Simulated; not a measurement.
def2 core potentials replace the inner electrons of Sn.

Z-matrix (Å, degrees):
```
Sn
N 1 2.0301
C 2 1.4348 1 121.15
H 3 1.1024 2 111.13 1 -21.43
H 3 1.1091 4 106.84 2 121.66
H 3 1.1117 4 107.08 5 113.99
C 2 1.4364 3 114.63 4 177.94
H 7 1.1011 2 110.15 3 178.85
H 7 1.1092 8 107.60 2 -121.56
H 7 1.1120 8 107.73 9 -114.63
N 1 2.0367 2 111.48 3 -80.14
C 11 1.4348 1 122.03 2 161.62
H 12 1.1022 11 111.07 1 -23.44
H 12 1.1089 13 106.78 11 121.48
H 12 1.1128 13 107.11 14 113.84
C 11 1.4364 12 114.66 13 177.33
H 16 1.1013 11 110.62 12 -176.54
H 16 1.1087 17 106.99 11 -121.13
H 16 1.1122 17 107.41 18 -114.32
N 1 2.0418 2 101.19 3 166.39
C 20 1.4354 1 120.46 2 143.18
H 21 1.1015 20 110.44 1 -23.80
H 21 1.1089 22 107.15 20 121.21
H 21 1.1125 22 107.49 23 114.26
C 20 1.4361 21 114.73 22 179.46
H 25 1.1021 20 110.69 21 -177.02
H 25 1.1090 26 106.88 20 -121.12
H 25 1.1128 26 107.59 27 -114.07
C 1 2.1504 2 108.63 3 41.98
H 29 1.1022 1 107.93 2 178.93
H 29 1.1027 30 106.62 13 -71.54
C 29 1.5244 30 111.18 31 -121.50
H 32 1.1048 29 109.91 30 -176.19
H 32 1.1048 33 105.32 29 -118.27
C 32 1.5247 33 109.09 34 -116.85
H 35 1.1045 32 109.03 33 179.90
H 35 1.1046 36 105.69 32 -116.95
C 35 1.5203 36 109.84 37 -118.40
H 38 1.1005 35 111.70 36 58.07
H 38 1.1020 39 107.58 35 -122.32
H 38 1.1020 39 107.58 40 -115.32
```
Charge 0, multiplicity 1.

### Question
Give the HOMO, dipole moment, HOMO–LUMO gap, LUMO and total energy at the level CAM-B3LYP-D3(BJ)/def2-SVP // PBE0-D3(BJ)/def2-SVP.

### Answer

```yaml
HOMO: -6.92 eV
dipole_moment: 0.262 e·Å
HOMO–LUMO gap: 8.51 eV
LUMO: 1.59 eV
total_energy: -775.1176 Ha
```
